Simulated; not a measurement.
Reaction (formal hydrolysis of a C–N bond): `C=C(N)BF` + H₂O → `C=C(O)BF` + NH₃

Gas-phase electronic energies from the program, PBE0-D4/def2-TZVP geometries. CCSD(T)/CBS is the MP2 limit (def2-TZVPP, def2-QZVPP) plus CCSD(T) − MP2 in def2-TZVPP, frozen cores. This one scheme is used for every species. Functionals use def2-TZVPP. HSE06 is defined as in plane-wave codes. One conformer a species, not always the lowest.

`C=C(N)BF`:

Cartesian coordinates in Å:
```
C 1.118 -0.209 0.821
C 0.120 0.011 -0.055
N 0.242 0.735 -1.221
B -1.245 -0.632 0.280
F -2.288 -0.383 -0.507
H 0.941 -0.836 1.684
H 2.114 0.210 0.705
H -0.610 1.076 -1.631
H 1.023 1.364 -1.308
H -1.415 -1.337 1.232
```

H₂O:

```xyz
3

O     0.086    0.371   -0.081
H    -0.067   -0.343   -0.704
H    -0.020   -0.028    0.785
```

`C=C(O)BF`:

```xyz
9

C    -0.267    0.781    0.911
C     0.264    0.041   -0.071
O     1.542    0.148   -0.511
B    -0.628   -1.021   -0.771
F    -0.139   -1.768   -1.743
H    -1.299    0.625    1.195
H     0.292    1.543    1.448
H     2.002    0.832   -0.012
H    -1.769   -1.181   -0.446
```

NH₃:

Cartesian coordinates in Å:
```
N -0.022 -0.271 -0.073
H 0.715 -0.124 0.605
H 0.185 0.317 -0.871
H -0.879 0.079 0.339
```

Task: Is it downhill or uphill in electronic energy at CCSD(T)/CBS, and by how much? (An estimate is asked.)

Result: Computed: Uphill: ΔE = +24.9 kJ/mol.

Task: What do these levels give: LDA (SPW92), BHLYP-D4, PBE-QIDH, PBE, r2SCAN, PBE0, HSE06, HF/def2-SVP, HF/def2-TZVPP, SCS-MP2/def2-TZVPP, CCSD/def2-TZVPP, MP2/def2-QZVPP? (An estimate is asked.)

Result: The calculation gave: LDA (SPW92) 27.5, BHLYP-D4 22.5, PBE-QIDH 24.8, PBE 21.1, r2SCAN 21.1, PBE0 23.0, HSE06 23.0, HF/def2-SVP 14.5, HF/def2-TZVPP 15.6, SCS-MP2/def2-TZVPP 22.2, CCSD/def2-TZVPP 20.5, MP2/def2-QZVPP 28.7 kJ/mol.

Largest T1 diagnostic among the species: 0.013.

At CCSD(T), def2-SVP lies −8.9 kJ/mol from the extrapolated value and def2-TZVPP −4.0 kJ/mol. Leaving LDA and LC-ωPBE aside and taking each functional with its dispersion term where it has one, the values, not all of them listed here, spread over 7.7 kJ/mol, from B97M-V to PBE-QIDH. LDA lies +6.3 kJ/mol from PBE without D4.

Wall times of runs on species here (3 to 10 atoms): PBE0-D4/def2-TZVPP single point (4 runs), 0.2 to 2.9 s each; CCSD(T)/def2-SVP single point (4 runs), 0.15 to 5.5 s each; B97M-V/def2-TZVPP single point (4 runs), 0.55 to 10 s each; CCSD(T)/def2-QZVPP single point (2 runs), 1.4 to 10 s each; MP2/def2-QZVPP single point (2 runs), 22 to 27 s each; PBE0-D4/def2-TZVP vibrational analysis (4 runs), 0.8 s to 2.5 min each. They ran on 2 threads of AMD EPYC 7R13 or Arm Neoverse V2 (where recorded). Some hosts were shared with other jobs. The program was a development build.
